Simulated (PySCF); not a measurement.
# A survey of 19F NMR shifts

Gas phase, non-relativistic Hamiltonian, a single conformation, rapidly exchanging positions averaged. Geometry: GFN2-xTB; shieldings: GIAO PBE0/pcSseg-1; PySCF 2.14.

Shieldings were converted by a linear fit to measured shifts: 19F (scatter 6.0 ppm rms, 7.0 ppm with the 5 outliers that the fit left out vs CFCl3, solution or neat liquid, with a term for F on sp3 carbon). Occasional misses reach two or three times the rms, and more in compound classes unlike the fitted ones.

(1) Give the 19F shifts of `FC1=C[C@@H]2O[C@H]1C=C2OC(F)(F)F`.

(2) Match the shifts 2.2, -121.0, -212.7 ppm to `C[Si](C)(C)c1pc(F)cs1`, `FC[C@@H]1C[C@H]1[SiH2][SiH2]P`, `Cc1ccc([SiH3])c(C(=O)F)c1`.

Results:

(1) 
```csv
compound,environment,δ (ppm)
[F:1][C:2]1=[CH:3][C@@H:4]2[O:5][C@H:6]1[CH:7]=[C:8]2[O:9][C:10]([F:11])([F:12])[F:13],F11/12/13: fluorine of an OCF3 group (×3),-62.3
[F:1][C:2]1=[CH:3][C@@H:4]2[O:5][C@H:6]1[CH:7]=[C:8]2[O:9][C:10]([F:11])([F:12])[F:13],F1: vinylic fluorine,-115.8
```

(2) 2.2: Cc1ccc([SiH3])c(C(=O)F)c1 (fluorine bonded to C); -121.0: C[Si](C)(C)c1pc(F)cs1 (aryl fluorine); -212.7: FC[C@@H]1C[C@H]1[SiH2][SiH2]P (fluorine on an sp3 carbon).

Time and hardware: 4 timed runs behind this (PBE0/pcSseg-1 NMR shielding; inputs of 17 to 20 atoms) needed 57 s to 2.7 min of wall time each, on one thread of Arm Neoverse N1 or Intel Xeon Platinum 8375C (where recorded). Some hosts were shared, so the times are rough.
